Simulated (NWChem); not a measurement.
|  | SMILES | formula | geometry optimised at |
|---|---|---|---|
| A | [TiH4] | TiH4 | PBE0/def2-SVP |
| B | C#C[C@@H](F)CBr | C4H4BrF | PBE0/def2-SVP |
| C | N1C=C[SiH2]C=1 | C3H5NSi | PBE0/def2-SVP |
| D | BF | BH2F | B3LYP/6-31G* (spherical d) |

Q: Rank by dipole moment, lowest first, as NWChem gives it at RPBE/def2-SVP. Flexible species stand in one conformer each, which need not be the lowest.

A: A (0.00 D), D (0.43 D), C (1.39 D), B (2.38 D)
